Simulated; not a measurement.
`[NH2][Zn][CH2]F` → `[CH]F` + `[NH2][ZnH]` at 400 K and 1 bar (formal loss of a carbene).

Isolated molecules relaxed with PBE0-D4/def2-TZVP; ΔE leaves out vibrations. CBS: MP2 limit from def2 TZ/QZ plus the TZ coupled-cluster correction, frozen cores. This one scheme is used for every species. Scalar relativity is left out up to krypton. Each species was taken in one conformer, which may not be the lowest.

```csv
species,CCSD(T)/CBS energy (Eh),H − E (kJ/mol),S (J/(mol·K))
`[NH2][Zn][CH2]F`,-1973.31959,169.7,365.1
`[CH]F`,-138.29972,46.3,233.5
`[NH2][ZnH]`,-1834.88092,99.5,279.2
```

H − E and S are ideal-gas, rigid-rotor, harmonic terms from PBE0-D4/def2-TZVP, for one conformer and one mirror image of each species. 1 Eh = 2625.50 kJ/mol, R = 8.31446 J/(mol·K).

Task: By hand: ΔE, ΔH, ΔS and ΔG.

Result: ΔE = (-138.29972) + (-1834.88092) − (-1973.31959) = 0.13895 Eh = 364.8 kJ/mol. Δ(H − E) = 46.3 + 99.5 − 169.7 = -23.9, so ΔH = 340.9 kJ/mol. ΔS = 233.5 + 279.2 − 365.1 = 147.6 J/(mol·K). ΔG = 340.9 − 400 × (147.6)/1000 = 281.9 kJ/mol.

Task: By hand: the equilibrium constant, and the temperature at which ΔG would vanish if ΔH and ΔS stayed fixed.

Result: log₁₀ K = −ΔG/(RT ln 10) = -36.8. ΔG = 0 at ΔH/ΔS = 2310 K.

The number of gas molecules changes by +1, which sets the sign of ΔS. A doubt of 5 kJ/mol in ΔE shifts log₁₀ K by 0.7 here. Other conformers and mirror images would add mixing entropy, several J/(mol·K) or more a flexible species. These are equilibria of isolated gas molecules and say nothing of rates. Largest T1 diagnostic: 0.018 (customary marks: 0.02 for closed shells, 0.045 for open ones).

Wall times of runs on species here (3 to 8 atoms): PBE0-D4/def2-TZVP relaxation (3 runs), 6 s to 2.4 min each; PBE0-D4/def2-TZVP vibrational analysis (3 runs), 5.5 s to 2 min each. They ran on 2 threads of Arm Neoverse V2 (where recorded). Some hosts were shared with other jobs. The program was a development build.
